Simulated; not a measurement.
Basis-set series for `OC1(S)C[SiH2]1`. Charge 0, multiplicity 1. The geometry is a stationary point of PBE0-D4/def2-TZVP. It is one conformer, not always the lowest.

```xyz
11

O     1.6382   -0.5655    0.2867
C     0.3083   -0.3872   -0.0729
S    -0.4840   -1.7734   -0.8892
C    -0.6278    0.2231    0.9941
Si   -0.3047    1.3254   -0.4638
H     1.6842   -1.3165    0.8925
H     0.2036   -1.7129   -2.0420
H    -0.1061    0.4927    1.9085
H    -1.5880   -0.2529    1.1642
H     0.5972    2.4775   -0.2569
H    -1.3209    1.4898   -1.5212
```

```
functional       basis  functions  energy (Eh)  HOMO (eV)  LUMO (eV)
   PBE0-D4  def2-TZVPP        261   -842.33552      -6.70      -0.19
   PBE0-D4  def2-QZVPP        491   -842.36634      -6.73      -0.32
   ωB97M-V  def2-TZVPP        261   -842.65691      -8.83       1.50
   ωB97M-V  def2-QZVPP        491   -842.68609      -8.87       1.16
```

(1) Give the rows for def2-SVP. (Estimate.)

Answers

(1) Computed: 
```json
{"functional": "PBE0-D4", "basis": "def2-SVP", "functions": "108", "energy (Eh)": "-841.91596", "HOMO (eV)": "-6.58", "LUMO (eV)": "0.27"}
{"functional": "ωB97M-V", "basis": "def2-SVP", "functions": "108", "energy (Eh)": "-842.23147", "HOMO (eV)": "-8.69", "LUMO (eV)": "2.20"}
```

Positive LUMOs are unbound and depend on the basis.

Wall-clock times of runs on this molecule (11 atoms): PBE0-D4/def2-SVP single point, 1.2 s; wB97M-V/def2-SVP single point, 4.1 s; PBE0-D4/def2-QZVPP single point, 11 s; wB97M-V/def2-TZVPP single point, 14 s; wB97M-V/def2-QZVPP single point, 25 s; PBE0-D4/def2-TZVP vibrational analysis, 3.1 min. They ran on 4 threads of Arm Neoverse V2. The hosts were shared, so the times are rough. The program was a development build.
